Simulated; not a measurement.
The bromine ion Br3+, 32 electrons, occupied as [Ar] 3d10 4s2 4p2 (the NIST ground configuration).

All-electron calculation, non-relativistic Kohn-Sham, exchange-only LDA, spin-polarised, spherical densities, point nucleus; open shells are filled with parallel spins first. Program: a radial shooting solver on a logarithmic mesh with Libxc functionals.

Energy parts (eV):
part                   energy
total              -69799.431
kinetic             69799.431
electron-nucleus  -165932.545
Hartree             28606.425
exchange            -2272.741

Orbitals (lengths in bohr, moments of r in powers of bohr; <r^-3> diverges for s and p1/2):
orbital,occ.,eigenvalue (eV),<r^2>,<1/r>,<r^-3>,<r>
1s up,1,-13102.76,0.002562,34.45,-,0.04374
1s down,1,-13102.57,0.002562,34.45,-,0.04374
2s up,1,-1715.560,0.04430,7.635,-,0.1940
2s down,1,-1715.448,0.04430,7.635,-,0.1940
2p up,3,-1551.475,0.03419,7.622,1264,0.1673
2p down,3,-1551.310,0.03419,7.621,1264,0.1673
3s up,1,-265.1334,0.3655,2.522,-,0.5637
3s down,1,-264.8674,0.3648,2.523,-,0.5633
3p up,3,-207.7241,0.3800,2.413,182.2,0.5696
3p down,3,-207.4191,0.3788,2.415,182.5,0.5688
3d up,5,-104.9424,0.4274,2.159,23.36,0.5876
3d down,5,-104.5395,0.4221,2.166,23.48,0.5846
4s up,1,-53.1462,2.806,0.8420,-,1.575
4s down,1,-50.2743,2.797,0.8480,-,1.571
4p up,2,-39.8146,3.580,0.7393,19.88,1.774
4p down,0,-36.8921,3.629,0.7392,20.03,1.783

The highest occupied level is 4p up at -39.815 eV. Spin moment in Bohr magnetons: 2. The electron density at the nucleus is 2.95e+04 e/bohr^3.

Run time: the run behind this needed 0.07 s of wall time on one thread (processor not recorded).
